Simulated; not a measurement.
Trial structure: [Ge5]+, start arrangement: planar ring.

```xyz
5

Ge     2.0871     0.0000     0.0000
Ge     0.6449     1.9849     0.0000
Ge    -1.6885     1.2267     0.0000
Ge    -1.6885    -1.2267     0.0000
Ge     0.6449    -1.9849     0.0000
```
Charge +1, spin multiplicity 2.

Method: PBE0-D3(BJ)/def2-TZVP, unrestricted.

After 12 energy evaluations the energy has fallen by 53.5 kcal/mol and the atoms rearrange to a network that is planar, 7 bonds (2 Ge with 2 neighbours, 2 Ge with 3 neighbours, 1 Ge with 4 neighbours). Against the start: Newly counted as bonds: Ge2–Ge5 (3.97 → 2.53 Å), Ge3–Ge5 (3.97 → 2.53 Å). The end point (C2v): minimum.

Final geometry:
Distances (Å): Ge1–Ge2 2.459, Ge1–Ge5 2.549, Ge2–Ge3 2.380, Ge2–Ge5 2.533, Ge3–Ge4 2.459, Ge3–Ge5 2.533, Ge4–Ge5 2.549; angles (°): Ge2–Ge1–Ge5 60.7, Ge1–Ge2–Ge3 123.4, Ge1–Ge2–Ge5 61.4, Ge3–Ge2–Ge5 62.0, Ge2–Ge3–Ge4 123.4, Ge2–Ge3–Ge5 62.0, Ge4–Ge3–Ge5 61.4, Ge3–Ge4–Ge5 60.7, Ge1–Ge5–Ge2 57.9, Ge1–Ge5–Ge3 113.9, Ge1–Ge5–Ge4 171.8, Ge2–Ge5–Ge3 56.0, Ge2–Ge5–Ge4 113.9, Ge3–Ge5–Ge4 57.9.

Another start of this set ends 10.0 kcal/mol lower at this level (three-dimensional, 6 bonds (3 Ge with 2 neighbours, 2 Ge with 3 neighbours); C2v). At the end point <S²> = 0.78. The multiplicity was held at 2; other spin states were not compared, and one may lie lower. Bonds are judged by distance (1.2 times the sum of covalent radii, 1.32 for bridging hydrogen, 1.5 where pieces are held stiffly; atoms across a flat four-ring of two O, N, S or halogen bridges, and doubly bridged s-block atoms, are not joined).

The first relaxation and Hessian took about 80 core-minutes (a rough figure).
